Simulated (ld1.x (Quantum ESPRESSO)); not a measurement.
# Np, TM: configuration errors across variants

| Property | Result |
| --- | --- |
| Element | Np (Z = 93) |
| Generator | ld1.x (Quantum ESPRESSO) 7.5 |
| Type | norm-conserving Troullier–Martins (Kleinman–Bylander form) |
| Functional | PBEsol |
| Relativity | scalar-relativistic |
| Frozen core | [Xe] 4f14 5d10 |
| Valence charge | 15 |
| Reference configuration | 5f4 6s2 6p6 6d1 7s2 7p0 |
| Partial waves | 6p (bound): rc 1.70 bohr; 6d (bound): rc 2.80 bohr; 5f (bound): rc 1.60 bohr; 6s (bound): rc 2.20 bohr |
| Local potential | the s channel |
| Core correction | none |

Occupied shells without a wave of their own: 7s. They enter only through the test configuration that unscreens the potential.

All-electron excitation energies from the reference (eV): (1) 5f4 6s2 6p6 6d1 7s1 7p0 6.855; (2) 5f4 6s2 6p6 6d1 7s0 7p0 19.092; (3) 5f4 6s2 6p6 6d0 7s0 7p0 37.408; (4) 5f5 6s2 6p6 6d0 7s1 7p0 5.317; (5) 5f4 6s2 6p6 6d2 7s0 7p0 8.497; (6) 5f4 6s2 6p6 6d0 7s2 7p0 5.414.

For the base: The 7s level has no wave, so the channel is fitted at the deeper level alone: the likely source of the large errors.

Tests that are not counted but printed errors over 1 eV. “base”: 5f3 6s2 6p6 6d1 7s2 7p0 (converged, but collapsed or in another state, printed error +20.4 eV).

4 further variants failed, have other tests or too few solved ones, and are left out.

The file “base” misses its own reference levels by 9.8 eV. The file “wave 6s (bound): rc 2.20 bohr becomes 6s (bound): rc 1.88 bohr” misses its own reference levels by 0.4 eV. The file “wave 6s (bound): rc 2.20 bohr becomes 6s (bound): rc 3.14 bohr” misses its own reference levels by 5.0 eV.

Errors AE − PS in meV (a dash: test not solved or not reliable):

```tsv
change	(1)	(2)	(3)	(4)	(5)	(6)	bound ghosts
base	+10371	+16158	+14921	+6889	+17156	-9375	not determined
wave 6s (bound): rc 2.20 bohr becomes 6s (bound): rc 1.50 bohr	-92	-234	-320	-153	-175	-7.4	none
wave 6s (bound): rc 2.20 bohr becomes 6s (bound): rc 1.60 bohr	-113	-288	-392	-167	-214	-7.8	none
wave 6s (bound): rc 2.20 bohr becomes 6s (bound): rc 1.88 bohr	-462	-1183	-1583	-414	-869	-15	none
wave 6s (bound): rc 2.20 bohr becomes 6s (bound): rc 3.14 bohr	-5522	-8371	-4734	-6933	-11407	+330	not determined
```

Task: Give the same row for: wave 6s (bound): rc 2.20 bohr becomes 6s (bound): rc 2.16 bohr.

Result: –, –, –, –, –, –; bound ghosts: not determined. Not counted: all (the test run did not reproduce the reference configuration, from which every error is measured).

Timing: 6 timed runs behind this took 6.4 to 12 s of wall time each (median 6.8 s), on one thread (processor not recorded).
